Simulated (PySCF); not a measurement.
Gas-phase reaction: Te(CH3)2 + 3 F2 + C4H8 (1-butene) = TeF6 + 2 C3H7 (n-propyl)

Method: PySCF energies (xtb for GFN2) plus ideal-gas RRHO corrections (1 bar). S°(298 K) at PBE0/def2-TZVP differs from the NASA 1993 table for C4H8 (1-butene) (-15 J/mol/K); whether the harmonic model or the table's entry is off was not settled. † marks an energy on the PBE0/def2-TZVP geometry and frequencies; other levels use their own. MP2 and CCSD(T) freeze the core. Open shells (unrestricted): C3H7 (n-propyl) (multiplicity 2); the rest are closed-shell singlets. GFN2 has no spin-polarisation term. Te: scalar-relativistic def2 core potential, no spin-orbit coupling. No R ln 2 is added for the mirror-image form of C3H7 (n-propyl). MP2 isn't extrapolated to the basis-set limit; its ΔH°(298 K) is -1132.1 kJ in def2-SVP and -1239.0 kJ in def2-TZVPP. CCSD(T) isn't extrapolated to the basis-set limit. The harmonic model lacks anharmonicity and excited electronic states, which grow with temperature; levels with a mode under 35 cm⁻¹ are left out. Internal rotation in C4H8 (1-butene), C3H7 (n-propyl) is treated as a harmonic vibration of one conformer, which makes the entropy rough. Soft modes under 120 cm⁻¹ make the harmonic entropy rough for Te(CH3)2. Warning, point group unlike the PBE0 one: C3H7 (n-propyl) (GFN2-xTB).

ΔH° and ΔS° at 298 K: CCSD(T)/def2-SVP† -1030 kJ, -300 J/K; GFN2-xTB -1046 kJ, -240 J/K; HF/def2-TZVP† -1386 kJ, -300 J/K; MP2/def2-TZVPP† -1239 kJ, -300 J/K; PBE/def2-SVP -1041 kJ, -295 J/K; PBE/def2-TZVP† -1150 kJ, -300 J/K.

**Question.** With the heat capacities included, give log10 K (1 bar) at 500, 800, 1600, 2000, 2500 K from CCSD(T)/def2-SVP†, GFN2-xTB, HF/def2-TZVP†, MP2/def2-TZVPP†, PBE/def2-SVP, PBE/def2-TZVP†.

**Answer.** 
```json
[
 {"T (K)": "500", "CCSD(T)/def2-SVP†": "92.1", "GFN2-xTB": "96.9", "HF/def2-TZVP†": "129.3", "MP2/def2-TZVPP†": "113.9", "PBE/def2-SVP": "93.4", "PBE/def2-TZVP†": "104.6"},
 {"T (K)": "800", "CCSD(T)/def2-SVP†": "52.0", "GFN2-xTB": "56.3", "HF/def2-TZVP†": "75.2", "MP2/def2-TZVPP†": "65.6", "PBE/def2-SVP": "52.9", "PBE/def2-TZVP†": "59.8"},
 {"T (K)": "1600", "CCSD(T)/def2-SVP†": "18.9", "GFN2-xTB": "22.8", "HF/def2-TZVP†": "30.6", "MP2/def2-TZVPP†": "25.8", "PBE/def2-SVP": "19.5", "PBE/def2-TZVP†": "22.9"},
 {"T (K)": "2000", "CCSD(T)/def2-SVP†": "12.4", "GFN2-xTB": "16.2", "HF/def2-TZVP†": "21.7", "MP2/def2-TZVPP†": "17.9", "PBE/def2-SVP": "13.0", "PBE/def2-TZVP†": "15.6"},
 {"T (K)": "2500", "CCSD(T)/def2-SVP†": "7.3", "GFN2-xTB": "11.0", "HF/def2-TZVP†": "14.7", "MP2/def2-TZVPP†": "11.6", "PBE/def2-SVP": "7.7", "PBE/def2-TZVP†": "9.8"}
]
```
